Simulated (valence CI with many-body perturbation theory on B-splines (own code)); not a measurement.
# Ra⁵⁶⁺: calculated level list

Method: relativistic CI+MBPT: four valence electrons over a frozen Dirac-Fock core [Ar] 3d10, a basis of 11 s, 11 p, 10 d, 8 f, 5 g, 2 h functions for each j, with the one-electron correlation potential Σ1 (screened to all orders), the two-electron term Σ2, the three-electron term Σ3, Breit, model QED; selected single and double excitations, second order for the rest, scaled by the run's own slope (own B-spline code, finite nucleus).

No measured spectrum was set against this ion. As an estimate, large intervals hold to a few tenths of a per cent, small ones and those within an open d or f shell to about a per cent. Among the levels kept, up to 450 cm⁻¹ of a level comes from second order outside the variational space, and about a tenth of that is noise between levels of different J, which matters for small intervals.

Levels 46 to 90 of 184, with energies above the lowest level, (4s^2 4p1/2^2) J=0. "Leading %" is the weight of the configuration and term that name the level; weights of strongly mixed levels are sums over their largest components and can fall short. In the jj column 3d3/2^4 stands for four electrons in 3d with j = 3/2. Lifetimes count E1, E2, E3, M1 and M2 decay at the calculated energies, and are blank where another channel may lead or the interval is too uncertain; long ones can be off by a factor of two.

| No. | Configuration | Term | J | E (Ry) | Leading % | g | Lifetime | Leading jj |
| --- | --- | --- | --- | --- | --- | --- | --- | --- |
| 46 | 4s4p²4d | ³G | 3 | 61.653 | 42 | 0.967 | 314 fs | 4s 4p1/2 4p3/2 4d3/2 (96 %) |
| 47 | 4s4p²4d | ³D | 1 | 62.721 | 46 | 0.969 | 155 fs | 4s 4p1/2 4p3/2 4d3/2 (92 %) |
| 48 | 4s4p²4d | ⁵D | 4 | 62.788 | 47 | 1.389 | 73.4 ps | 4s 4p1/2 4p3/2 4d5/2 (99 %) |
| 49 | 4s4p²4d | ³P | 0 | 63.057 | 73 |  | 168 fs | 4s 4p1/2 4p3/2 4d3/2 (85 %) |
| 50 | 4s4p²4d | ³F | 2 | 63.072 | 34 | 0.985 | 144 fs | 4s 4p1/2 4p3/2 4d3/2 (89 %) |
| 51 | 4s4p²4f | ³F° | 2 | 63.402 | 43 | 0.637 | 1.47 ps | 4s 4p1/2^2 4f5/2 (99 %) |
| 52 | 4s4p²4f | ³F° | 3 | 63.491 | 29 | 1.066 | 1.97 ps | 4s 4p1/2^2 4f5/2 (96 %) |
| 53 | 4s4p²4d | ³G | 5 | 63.756 | 61 | 1.270 | 38.7 ps | 4s 4p1/2 4p3/2 4d5/2 (98 %) |
| 54 | 4s4p²4d | ³P | 2 | 63.831 | 37 | 1.377 | 1.21 ps | 4s 4p1/2 4p3/2 4d5/2 (97 %) |
| 55 | 4s4p³ | ³P° | 2 | 64.037 | 50 | 1.450 | 426 fs | 4s 4p3/2^3 (97 %) |
| 56 | 4s4p²4d | ³F | 3 | 64.359 | 42 | 1.257 | 1.09 ps | 4s 4p1/2 4p3/2 4d5/2 (95 %) |
| 57 | 4s4p²4f | ³F° | 4 | 64.650 | 37 | 1.258 | 2.92 ps | 4s 4p1/2^2 4f7/2 (98 %) |
| 58 | 4s4p²4d | ³D | 3 | 64.777 | 61 | 1.301 | 802 fs | 4s 4p1/2 4p3/2 4d5/2 (95 %) |
| 59 | 4s4p²4d | ³P | 1 | 64.815 | 40 | 1.166 | 966 fs | 4s 4p1/2 4p3/2 4d5/2 (89 %) |
| 60 | 4s4p²4f | ³G° | 3 | 64.967 | 26 | 1.007 | 2.62 ps | 4s 4p1/2^2 4f7/2 (96 %) |
| 61 | 4s4p²4d | ¹G | 4 | 64.998 | 42 | 1.156 | 1.43 ps | 4s 4p1/2 4p3/2 4d5/2 (93 %) |
| 62 | 4s4p²4d | ¹D | 2 | 65.039 | 35 | 1.106 | 955 fs | 4s 4p1/2 4p3/2 4d5/2 (91 %) |
| 63 | 4s4p²4d | ³D | 3 | 65.458 | 41 | 1.235 | 362 fs | 4s 4p1/2 4p3/2 4d5/2 (96 %) |
| 64 | 4s4p³ | ¹P° | 1 | 65.481 | 37 | 1.187 | 195 fs | 4s 4p3/2^3 (98 %) |
| 65 | 4s4p²4d | ³F | 4 | 65.597 | 53 | 1.165 | 500 fs | 4s 4p1/2 4p3/2 4d5/2 (94 %) |
| 66 | 4s4p²4d | ³D | 1 | 65.691 | 41 | 0.899 | 681 fs | 4s 4p1/2 4p3/2 4d5/2 (96 %) |
| 67 | 4s4p²4d | ³P | 1 | 66.250 | 30 | 1.352 | 565 fs | 4s 4p1/2 4p3/2 4d5/2 (96 %) |
| 68 | 4s4p²4d | ³P | 0 | 66.311 | 48 |  | 664 fs | 4s 4p1/2 4p3/2 4d5/2 (90 %) |
| 69 | 4s4p²4d | ³D | 2 | 66.366 | 42 | 1.162 | 404 fs | 4s 4p1/2 4p3/2 4d5/2 (94 %) |
| 70 | 4s4p²4d | ¹F | 3 | 66.486 | 44 | 1.061 | 356 fs | 4s 4p1/2 4p3/2 4d5/2 (94 %) |
| 71 | 4s4p²4d | ³P | 2 | 66.682 | 41 | 1.175 | 286 fs | 4s 4p1/2 4p3/2 4d5/2 (93 %) |
| 72 | 4s²4d² | ³F | 2 | 67.385 | 64 | 0.792 | 115 fs | 4s^2 4d3/2^2 (89 %) |
| 73 | 4s²4d² | ³P | 0 | 68.205 | 62 |  | 115 fs | 4s^2 4d3/2^2 (89 %) |
| 74 | 4s²4d² | ³F | 3 | 70.539 | 70 | 1.057 | 275 fs | 4s^2 4d3/2 4d5/2 (70 %) |
| 75 | 4s²4d² | ¹G | 4 | 70.670 | 49 | 1.043 | 322 fs | 4s^2 4d3/2 4d5/2 (61 %) |
| 76 | 4s²4d² | ³P | 2 | 70.987 | 35 | 1.100 | 234 fs | 4s^2 4d3/2 4d5/2 (76 %) |
| 77 | 4p³4d | ³F° | 2 | 71.081 | 29 | 1.024 | 951 fs | 4p1/2^2 4p3/2 4d3/2 (92 %) |
| 78 | 4s²4d² | ³P | 1 | 71.289 | 93 | 1.494 | 200 fs | 4s^2 4d3/2 4d5/2 (93 %) |
| 79 | 4p³4d | ³P° | 0 | 71.408 | 60 |  | 804 fs | 4p1/2^2 4p3/2 4d3/2 (94 %) |
| 80 | 4s²4p4f | ³F | 3 | 71.534 | 30 | 0.998 | 533 fs | 4s^2 4p3/2 4f5/2 (71 %) |
| 81 | 4p³4d | ³D° | 1 | 71.644 | 33 | 1.101 | 647 fs | 4p1/2^2 4p3/2 4d3/2 (95 %) |
| 82 | 4p³4d | ³F° | 3 | 71.773 | 27 | 1.088 | 514 fs | 4p1/2^2 4p3/2 4d3/2 (92 %) |
| 83 | 4s²4p4f | ³D | 2 | 71.794 | 40 | 0.977 | 803 fs | 4s^2 4p3/2 4f5/2 (81 %) |
| 84 | 4s²4p4f | ³D | 1 | 71.920 | 97 | 0.500 | 2.03 ps | 4s^2 4p3/2 4f5/2 (97 %) |
| 85 | 4s²4p4f | ³F | 4 | 72.113 | 55 | 1.152 | 979 fs | 4s^2 4p3/2 4f7/2 (55 %) |
| 86 | 4s²4p4f | ³D | 3 | 72.669 | 43 | 1.161 | 2.55 ps | 4s^2 4p3/2 4f7/2 (95 %) |
| 87 | 4s²4p4f | ³G | 5 | 72.677 | 98 | 1.196 | 2.19 ps | 4s^2 4p3/2 4f7/2 (98 %) |
| 88 | 4s²4p4f | ¹G | 4 | 72.835 | 41 | 1.118 | 701 fs | 4s^2 4p3/2 4f5/2 (32 %) |
| 89 | 4s²4p4f | ¹D | 2 | 73.335 | 50 | 1.095 | 1.86 ps | 4s^2 4p3/2 4f7/2 (84 %) |
| 90 | 4s4p4d² | ⁵G° | 2 | 74.558 | 57 | 0.515 | 703 fs | 4s 4p1/2 4d3/2^2 (95 %) |

Run time: the run behind this needed 2.5 min of wall time on one thread of Arm Neoverse V1. The host was shared with other jobs, which can slow a run.
